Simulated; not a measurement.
# Ligand exchange: NaI + BH2(SH) → NaSH + BH2I

Species: NaI, singlet; BH2(SH), singlet; NaSH `[Na][SH]`, singlet; BH2I `BI`, singlet. The partners trade I for SH: Na–I and B–SH bonds give way to Na–SH and B–I.

Shapes, held fixed at every level: PBE0-D4/def2-TZVP. Programs: an electronic-structure code. The zero-point and thermal change to 298 K, harmonic and unscaled (PBE0-D4/def2-TZVP), is -6.3 kJ/mol.

| level | kind | ΔH(298 K) (kJ/mol) | less CCSD(T)/def2-TZVPP | core time (sum over the molecules) |
| --- | --- | --- | --- | --- |
| PBE-D4/def2-TZVPP | GGA | +127.0 | -1.5 | 6.8 s |
| B3LYP-D4/def2-TZVPP | global hybrid | +131.8 | +3.3 | 8.5 s |
| r2SCAN0-D4/def2-TZVPP | global hybrid | +141.1 | +12.6 | 12 s |
| wB97M-V/def2-TZVPP | range-separated hybrid | +136.0 | +7.5 | 24 s |
| MP2/def2-SVP | perturbation theory | +157.9 | +29.4 | – |
| CCSD(T)/def2-SVP | coupled cluster or CI | +155.1 | +26.6 | 4.4 s |
| CCSD/def2-TZVPP | coupled cluster or CI | +131.2 | +2.7 | – |
| CCSD(T)/def2-TZVPP | coupled cluster or CI | +128.5 | 0.0 | 20 s |

The highest level, CCSD(T)/def2-TZVPP, gives ΔH(298 K) = +128.5 kJ/mol; the levels span +127.0 to +157.9. The column of differences is taken from that level and isn't an error. No measured value is set beside it here. For atoms past krypton def2 sets carry core potentials with scalar relativity. Outer-core shells of I, Na are correlated, in sets that cover them unevenly. Core time is wall time times threads, on shared x86 and Arm servers, and rough.

Timing: 28 timed runs behind this (inputs of 2 to 5 atoms) took 0.3 to 8.5 s of wall time each (median 1.2 s), on 2 to 4 threads of AMD EPYC 7R13 or Arm Neoverse V1 (where recorded). Among them: CCSD(T)/def2-SVP single point (4 runs), 0.3 to 0.65 s each; PBE0-D4/def2-TZVP vibrational analysis (4 runs), 5.5 to 8.5 s each. The times give a sense of scale, and aren't a controlled comparison. Some hosts were shared, and the program was a development build.
